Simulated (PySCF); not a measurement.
**At²⁺ (astatine, charge +2) across methods**

[Xe] 4f14 5d10 6s1 6p4, high-spin 4P determinant (an excited configuration). All numbers are calculated (PySCF 2.14, scalar relativity by spin-free X2C-1e, in x2c-TZVPPall with one added diffuse shell each of s, p, d, f type (12s8p7d4f, 99 functions)).

```json
{"method": "PBE0", "E (hartree)": "-22871.79", "mean ε 6s α (eV)": "-41.350", "mean ε 6p α (eV)": "-26.235", "mean ε 6p β (eV)": "-23.549", "Σ⟨r²⟩ (bohr²)": "55.82", "⟨S²⟩": "3.754"}
{"method": "PBE", "E (hartree)": "-22872.12", "mean ε 6s α (eV)": "-39.025", "mean ε 6p α (eV)": "-24.848", "mean ε 6p β (eV)": "-22.736", "Σ⟨r²⟩ (bohr²)": "55.84", "⟨S²⟩": "3.753"}
{"method": "r2SCAN", "E (hartree)": "-22872.00", "mean ε 6s α (eV)": "-40.017", "mean ε 6p α (eV)": "-25.375", "mean ε 6p β (eV)": "-22.746", "Σ⟨r²⟩ (bohr²)": "55.79", "⟨S²⟩": "3.757"}
{"method": "LDA", "E (hartree)": "-22858.57", "mean ε 6s α (eV)": "-39.248", "mean ε 6p α (eV)": "-24.967", "mean ε 6p β (eV)": "-23.003", "Σ⟨r²⟩ (bohr²)": "55.76", "⟨S²⟩": "3.752"}
```

**Question.** Estimate the same row for UHF.

**Answer.** E (hartree) = -22865.70920; mean ε 6s α (eV) = -47.303; mean ε 6p α (eV) = -29.582; mean ε 6p β (eV) = -24.693; Σ⟨r²⟩ (bohr²) = 56.38; ⟨S²⟩ = 3.761.

Spin-orbit coupling is strong in this species (close to jj coupling), so the high-spin LS determinant is a model state, not a physical level.
